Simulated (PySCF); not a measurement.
What happened in this job?

A core-ionisation job on C3H8N2Si, SMILES `[H]/N=C\[SiH2]/C=N/C`. Theory: PySCF 2.14.0, delta-SCF UKS SCAN, pcX-2 on the ionised atom, pcseg-1 elsewhere, non-relativistic.

Driver input (Å, PBE0-D3(BJ)/def2-SVP geometry):

```
{"job": {"kind": "xps", "x2c": false}, "charge": 0, "multiplicity": 1}
C     -2.7415     0.2208     0.1340
N     -1.4302    -0.1002    -0.3525
C     -0.5470     0.8112    -0.4051
Si     1.1990     0.3730    -0.9781
C      2.2913     0.1031     0.5572
N      3.3381     0.7532     0.8760
H     -3.4855    -0.0288    -0.6401
H     -2.9729    -0.4216     0.9992
H     -2.8658     1.2823     0.4280
H     -0.7796     1.8504    -0.0720
H      1.8075     1.5093    -1.7412
H      1.1491    -0.8618    -1.8114
H      1.9774    -0.6952     1.2591
H      3.5497     1.4701     0.1696
```

Output:

```
ground state, core basis on atom 0 (C), 159 functions
  cycle   1  E = -517.86054647  |g| = 4.43e-01
  cycle   2  E = -517.77157692  |g| = 7.31e-01
  cycle   3  E = -517.90021386  |g| = 2.13e-01
  cycle   4  E = -517.91121417  |g| = 4.22e-02
  cycle   5  E = -517.91168009  |g| = 1.08e-02
  cycle   6  E = -517.91169421  |g| = 8.92e-03
  cycle   7  E = -517.91171256  |g| = 1.75e-03
  cycle   8  E = -517.91171394  |g| = 5.73e-04
  cycle   9  E = -517.91171342  |g| = 2.02e-04
  E(ground) = -517.95536199 Eh
hole in C 1s of atom 0
  cycle   1  E = -506.64106415  |g| = 1.50e+00
  cycle   2  E = -503.57706647  |g| = 2.49e+00
  cycle   3  E = -504.22242027  |g| = 1.76e+00
  cycle   4  E = -506.92297187  |g| = 7.14e-01
  cycle   5  E = -507.17737527  |g| = 2.23e-01
  cycle   6  E = -507.18356982  |g| = 1.92e-01
  cycle   7  E = -507.20011385  |g| = 6.46e-02
  cycle   8  E = -507.20207001  |g| = 2.24e-02
  cycle   9  E = -507.20233159  |g| = 9.22e-03
  cycle  10  E = -507.20237589  |g| = 3.02e-03
  cycle  11  E = -507.20238572  |g| = 1.30e-03
  cycle  12  E = -507.20238712  |g| = 6.29e-04
  cycle  13  E = -507.20238833  |g| = 2.99e-04
  E(ion) = -507.24517357 Eh   <S^2> = 0.7726   hole on atom = 1.000   binding energy = 291.439 eV
ground state, core basis on atom 1 (N), 159 functions
  cycle   1  E = -517.92312371  |g| = 4.89e-02
  cycle   2  E = -517.92295915  |g| = 3.49e-02
  cycle   3  E = -517.92293403  |g| = 3.60e-02
  cycle   4  E = -517.92320055  |g| = 9.23e-03
  cycle   5  E = -517.92322312  |g| = 6.36e-04
  cycle   6  E = -517.92322239  |g| = 4.39e-04
  E(ground) = -517.96617938 Eh
hole in N 1s of atom 1
  cycle   1  E = -502.32775497  |g| = 1.86e+00
  cycle   2  E = -500.03899303  |g| = 2.56e+00
  cycle   3  E = -501.93007536  |g| = 1.33e+00
  cycle   4  E = -502.90391273  |g| = 5.20e-01
  cycle   5  E = -502.98990409  |g| = 3.34e-01
  cycle   6  E = -503.04523852  |g| = 1.38e-01
  cycle   7  E = -503.05573228  |g| = 5.04e-02
  cycle   8  E = -503.05759446  |g| = 1.61e-02
  cycle   9  E = -503.05776719  |g| = 4.43e-03
  cycle  10  E = -503.05777747  |g| = 3.27e-03
  cycle  11  E = -503.05778998  |g| = 1.29e-03
  cycle  12  E = -503.05779395  |g| = 9.24e-04
  cycle  13  E = -503.05779558  |g| = 6.55e-04
  cycle  14  E = -503.05779736  |g| = 4.42e-04
  E(ion) = -503.10043602 Eh   <S^2> = 0.8141   hole on atom = 1.000   binding energy = 404.517 eV
ground state, core basis on atom 2 (C), 159 functions
  cycle   1  E = -517.91325227  |g| = 4.18e-02
  cycle   2  E = -517.91296288  |g| = 4.06e-02
  cycle   3  E = -517.91308481  |g| = 3.27e-02
  cycle   4  E = -517.91333690  |g| = 4.70e-03
  cycle   5  E = -517.91334273  |g| = 1.17e-03
  cycle   6  E = -517.91334475  |g| = 5.36e-04
  cycle   7  E = -517.91334273  |g| = 1.08e-04
  E(ground) = -517.95770065 Eh
hole in C 1s of atom 2
  cycle   1  E = -506.62985071  |g| = 1.51e+00
  cycle   2  E = -503.95812312  |g| = 2.39e+00
  cycle   3  E = -504.06989233  |g| = 1.79e+00
  cycle   4  E = -506.95900720  |g| = 6.80e-01
  cycle   5  E = -507.12954749  |g| = 4.14e-01
  cycle   6  E = -507.19617634  |g| = 1.98e-01
  cycle   7  E = -507.21486092  |g| = 4.69e-02
  cycle   8  E = -507.21602017  |g| = 2.68e-02
  cycle   9  E = -507.21649224  |g| = 8.02e-03
  cycle  10  E = -507.21662063  |g| = 5.74e-03
  cycle  11  E = -507.21672235  |g| = 4.07e-03
  cycle  12  E = -507.21679559  |g| = 2.33e-03
  cycle  13  E = -507.21680585  |g| = 9.68e-04
  cycle  14  E = -507.21680642  |g| = 4.33e-04
  E(ion) = -507.25959939 Eh   <S^2> = 0.8355   hole on atom = 1.000   binding energy = 291.110 eV
ground state, core basis on atom 3 (Si), 170 functions
  cycle   1  E = -517.94827387  |g| = 2.98e-02
  cycle   2  E = -517.94774046  |g| = 5.12e-02
  cycle   3  E = -517.94835254  |g| = 1.33e-02
  cycle   4  E = -517.94839454  |g| = 3.81e-03
  cycle   5  E = -517.94839860  |g| = 6.57e-04
  cycle   6  E = -517.94839826  |g| = 3.04e-04
  E(ground) = -517.95173032 Eh
hole in Si 1s of atom 3
  cycle   1  E = -449.18334443  |g| = 4.32e+00
  cycle   2  E = -448.65430198  |g| = 2.41e+00
  cycle   3  E = -448.92914362  |g| = 1.52e+00
  cycle   4  E = -450.01831277  |g| = 6.85e-01
  cycle   5  E = -450.20851536  |g| = 2.57e-01
  cycle   6  E = -450.24120067  |g| = 6.82e-02
  cycle   7  E = -450.24251001  |g| = 4.82e-02
  cycle   8  E = -450.24350580  |g| = 1.95e-02
  cycle   9  E = -450.24369917  |g| = 2.42e-03
  cycle  10  E = -450.24370247  |g| = 1.04e-03
  cycle  11  E = -450.24370255  |g| = 3.81e-04
  E(ion) = -450.25414550 Eh   <S^2> = 0.7525   hole on atom = 1.000   binding energy = 1842.145 eV
hole in Si 2p of atom 3
  cycle   1  E = -513.67337633  |g| = 1.23e+00
  cycle   2  E = -513.12773967  |g| = 1.41e+00
  cycle   3  E = -513.69987768  |g| = 7.65e-01
  cycle   4  E = -513.97836611  |g| = 2.29e-01
  cycle   5  E = -513.99930297  |g| = 8.38e-02
  cycle   6  E = -514.00297837  |g| = 2.95e-02
  cycle   7  E = -514.00334002  |g| = 1.59e-02
  cycle   8  E = -514.00344998  |g| = 6.26e-03
  cycle   9  E = -514.00346897  |g| = 9.75e-04
  cycle  10  E = -514.00346928  |g| = 5.15e-04
  cycle  11  E = -514.00347057  |g| = 2.21e-04
  E(ion) = -514.01853168 Eh   <S^2> = 0.7526   hole on atom = 1.002   binding energy = 107.028 eV
  2p3/2 = 106.811 eV   2p1/2 = 107.427 eV
ground state, core basis on atom 4 (C), 159 functions
  cycle   1  E = -517.91406155  |g| = 4.48e-02
  cycle   2  E = -517.91406083  |g| = 2.57e-02
  cycle   3  E = -517.91411457  |g| = 2.24e-02
  cycle   4  E = -517.91420947  |g| = 9.61e-03
  cycle   5  E = -517.91423403  |g| = 1.42e-03
  cycle   6  E = -517.91423647  |g| = 3.20e-04
  E(ground) = -517.95833695 Eh
hole in C 1s of atom 4
  cycle   1  E = -506.62914744  |g| = 1.50e+00
  cycle   2  E = -504.01174764  |g| = 2.37e+00
  cycle   3  E = -504.07709834  |g| = 1.79e+00
  cycle   4  E = -506.91008397  |g| = 7.11e-01
  cycle   5  E = -507.13150925  |g| = 3.74e-01
  cycle   6  E = -507.18067475  |g| = 2.25e-01
  cycle   7  E = -507.20418052  |g| = 5.95e-02
  cycle   8  E = -507.20656411  |g| = 3.62e-02
  cycle   9  E = -507.20732254  |g| = 9.54e-03
  cycle  10  E = -507.20743468  |g| = 1.00e-02
  cycle  11  E = -507.20760061  |g| = 4.86e-03
  cycle  12  E = -507.20772986  |g| = 3.13e-03
  cycle  13  E = -507.20775136  |g| = 1.87e-03
  cycle  14  E = -507.20776052  |g| = 1.39e-03
  cycle  15  E = -507.20776626  |g| = 7.54e-04
  cycle  16  E = -507.20776689  |g| = 5.00e-04
  E(ion) = -507.25058649 Eh   <S^2> = 0.8550   hole on atom = 1.000   binding energy = 291.373 eV
ground state, core basis on atom 5 (N), 159 functions
  cycle   1  E = -517.92320079  |g| = 4.88e-02
  cycle   2  E = -517.92276239  |g| = 4.91e-02
  cycle   3  E = -517.92294780  |g| = 3.89e-02
  cycle   4  E = -517.92329852  |g| = 2.86e-03
  cycle   5  E = -517.92330285  |g| = 1.18e-03
  cycle   6  E = -517.92330219  |g| = 4.10e-04
  E(ground) = -517.96607959 Eh
hole in N 1s of atom 5
  cycle   1  E = -502.33993785  |g| = 1.85e+00
  cycle   2  E = -498.89888533  |g| = 2.77e+00
  cycle   3  E = -500.55650533  |g| = 1.70e+00
  cycle   4  E = -502.41152122  |g| = 9.29e-01
  cycle   5  E = -502.97130496  |g| = 3.76e-01
  cycle   6  E = -503.00963938  |g| = 3.03e-01
  cycle   7  E = -503.05207395  |g| = 1.14e-01
  cycle   8  E = -503.05772487  |g| = 5.67e-02
  cycle   9  E = -503.05886815  |g| = 2.75e-02
  cycle  10  E = -503.05957635  |g| = 4.49e-03
  cycle  11  E = -503.05959230  |g| = 2.59e-03
  cycle  12  E = -503.05960043  |g| = 2.17e-03
  cycle  13  E = -503.05960463  |g| = 1.02e-03
  cycle  14  E = -503.05960717  |g| = 4.69e-04
  E(ion) = -503.10199787 Eh   <S^2> = 0.8069   hole on atom = 1.000   binding energy = 404.472 eV
```

The program numbers atoms from 0. E(ground) and E(ion) are re-evaluated on a finer grid than the cycles, so they differ from the last cycles; that is no fault. The 2p3/2 and 2p1/2 values come from a spin–orbit splitting computed afterwards; their 2:1 mean is the average over the three 2p orbitals and can differ from the one hole solved.

Task: Do all binding energies of this run deserve the same trust?

Result: No. Every hole passed the driver's convergence checks (|g| < 5e-4, core orbital emptied to over 0.9), but ⟨S²⟩ is 0.855 for C1s on atom 4, against 0.75 for a pure doublet, so the unrestricted ion state holds higher spin components.

Task: How can it be mended?

Result: Recompute such holes with a restricted open-shell or spin-projected scheme and compare; until then these binding energies are doubtful.

The run took 43 s wall on one thread of an Arm Neoverse V2, shared host with 96 logical CPUs at a one-minute load of 39, and the process peaked at 0.67 GiB of memory.
